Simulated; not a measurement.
Species: U XXXVII. Configuration: [Kr] 4d10 4f10.

Method: scalar-relativistic Kohn-Sham, r2SCAN, spin-polarised, spherical densities, finite nucleus; open shells are filled with parallel spins first (spin-orbit coupling, left out, can overturn this in heavy ions); meta-GGA in the generalised Kohn-Sham scheme; Fermi nuclear charge, rms radius 5.8571 fm; computed with a radial shooting solver on a logarithmic mesh with Libxc functionals.

Energy parts (hartree):
| part | energy |
|---|---|
| total | -27282.7552 |
| kinetic | 32146.7355 |
| electron-nucleus | -66423.7166 |
| Hartree | 7416.6778 |
| exchange-correlation | -422.4519 |

Orbitals (lengths in bohr, moments of r in powers of bohr; <r^-3> diverges for s and p1/2; r(max) is where P^2 peaks):
| orbital | occ. | eigenvalue (hartree) | r(max) | <r^-3> |
|---|---|---|---|---|
| 1s up | 1 | -4311.533 | 0.008129 | - |
| 1s down | 1 | -4311.534 | 0.008129 | - |
| 2s up | 1 | -845.0648 | 0.04829 | - |
| 2s down | 1 | -845.0606 | 0.04829 | - |
| 2p up | 3 | -710.2791 | 0.04126 | 47550 |
| 2p down | 3 | -710.2737 | 0.04126 | 47550 |
| 3s up | 1 | -247.7081 | 0.1365 | - |
| 3s down | 1 | -247.4324 | 0.1364 | - |
| 3p up | 3 | -210.0860 | 0.1392 | 11620 |
| 3p down | 3 | -209.7950 | 0.1391 | 11650 |
| 3d up | 5 | -177.4202 | 0.1139 | 1289 |
| 3d down | 5 | -177.1981 | 0.1138 | 1292 |
| 4s up | 1 | -94.71774 | 0.3008 | - |
| 4s down | 1 | -94.34155 | 0.3009 | - |
| 4p up | 3 | -81.96468 | 0.3195 | 3281 |
| 4p down | 3 | -81.61892 | 0.3197 | 3261 |
| 4d up | 5 | -69.25839 | 0.3197 | 343.3 |
| 4d down | 5 | -68.90744 | 0.3200 | 340.9 |
| 4f up | 7 | -56.27772 | 0.2721 | 80.89 |
| 4f down | 3 | -55.86119 | 0.2727 | 80.55 |

The highest occupied level is 4f down at -1520.1 eV. The density falls to 0.001 e/bohr^3 at r = 1.04 bohr. For comparison, the ionisation energy in NIST's Atomic Spectra Database is 1520 eV (theoretical). In exact Kohn-Sham theory the highest level is minus the ionisation energy; the functional's error, spin-orbit coupling or QED terms that a run lacks, the filling of open shells and the uncertainty of a tabulated value can all part the two. Summed over all electrons, <r^2> = 3.964 bohr^2, which gives a Langevin (diamagnetic) susceptibility term of -3.14 x 10^-6 cm^3/mol. The electron density at the nucleus is 6.751e+06 e/bohr^3 (large components only).

Cost: the calculation behind this needed 0.17 s (wall time) on one thread (processor not recorded).
